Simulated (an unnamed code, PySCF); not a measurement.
System: C$_{3}$H$_{4}$O, net charge 0, singlet state. SMILES: O=C1CC1
Structure (B3LYP-D3(BJ)/def2-TZVP (unnamed code) minimum search):
```
C
H 1 1.0839
H 1 1.0839 2 114.69
C 1 1.4653 2 118.84 3 149.21
O 4 1.1941 1 147.60 2 -73.96
C 4 1.4653 5 147.60 1 180.00
H 6 1.0839 4 118.84 5 -73.96
H 6 1.0839 7 114.69 4 -149.21
```
Charge 0, spin multiplicity 1.

Wanted: atomisation energy, in kcal/mol. Terms: 6-31G* and kin with 6d, 5d where marked; non-relativistic; UHF or UKS for open shells; atomisation electronic, to ground-state atoms; frozen cores in correlated levels; dispersion terms only where a functional's name holds one; no spin-orbit coupling. Basis-set limits of correlation are two-point, X^-3; Hartree-Fock from the larger set. First-principles rows: single points at B3LYP-D3(BJ) geometries (unnamed code).

| species | coefficient | E at B3LYP/6-31G* (unnamed code), Eh | E at M06-2X/def2-TZVPD (PySCF), Eh |
|---|---|---|---|
| O=C1CC1 | -1 | -191.88044 | -191.87537 |
| C atom | +3 | -37.84628 | -37.84258 |
| H atom | +4 | -0.50027 | -0.49815 |
| O atom | +1 | -75.06062 | -75.06660 |

Coupled cluster (unnamed code) is a level with limits of its own, used here on species with T1 under 0.025 (0.045 for open shells) and stable references: CCSD(T)/CBS(cc-pVTZ,cc-pVQZ). Value to compare with, CCSD(T)/CBS(cc-pVTZ,cc-pVQZ) (unnamed code): 803.5 kcal/mol. 1 Eh = 627.5095 kcal/mol.

Task: Compute it at each level from the table, and compare with CCSD(T)/CBS(cc-pVTZ,cc-pVQZ) (unnamed code).

Result: 
- B3LYP/6-31G*: the sum of coefficient times E is 1.27990 Eh, or 803.15 kcal/mol. Result: 803.1 kcal/mol. Its difference against CCSD(T)/CBS(cc-pVTZ,cc-pVQZ) (unnamed code) is -0.4 kcal/mol.
- M06-2X/def2-TZVPD: the sum of coefficient times E is 1.28843 Eh, or 808.50 kcal/mol. Result: 808.5 kcal/mol. Its difference against CCSD(T)/CBS(cc-pVTZ,cc-pVQZ) (unnamed code) is 5.0 kcal/mol.
